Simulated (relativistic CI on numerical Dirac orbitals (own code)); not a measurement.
**Bh³⁺: what numerical and physical settings do to a radial Dirac CI calculation**

Reference input:

```
atom Bh  Z=107  charge=3  electrons=104
nucleus A=270  rms_radius_fm=5.9733
hamiltonian dirac-coulomb  breit=on  qed=on  c_scale=1
orbitals kli  potential=per-configuration
slater_scale 1
correlation none
mixing on
grid step=0.0125 r_max=80.9
scf mixing=0.4 start=green max_iterations=150 tolerance=2e-08 node_fill=0.05
configurations
  [Rn] 5f14 6d4
  [Rn] 5f14 6d2 7s2
  [Rn] 5f14 6d3 7p
  [Rn] 5f14 6d2 7s 7p
  [Rn] 5f14 6d3 7d
end
```

Computed lowest total energy -41653.93973 Ha, first excitation 6543.3 cm⁻¹, 64 SCF steps. Runs with settings changed; * marks those that are bad on purpose:

```
                                                     Changed    Outcome  Lowest level   ΔE (Ha)  First excitation (cm⁻¹)  SCF steps  Message
start potential thomas-fermi, end of the grid at 121.35 bohr  converged      6d4 5D_0  3.39e-09                   6543.3         61         
                      Slater scale 0.5, start potential bare  converged      6d4 3P_0    0.0301                   9085.0        141         
                            node fill of the KLI weights 0.5  converged      6d4 5D_0    0.0222                   7346.0         65         
             Breit term off, QED terms off, Slater scale 1.2  converged      6d4 5D_0      -114                   6011.7         64         
                                          SCF mixing 0.001 *  converged      6d4 5D_0  1.91e-08                   6543.3        153         
                                 nuclear radius 59.7332 fm *  converged      6d4 5D_0      1180                   6849.0         67
```

With so few configurations and no correlation, terms lie too far apart (by 10 to 50 % near neutrality), their order can be wrong, and levels of other configurations are missing.
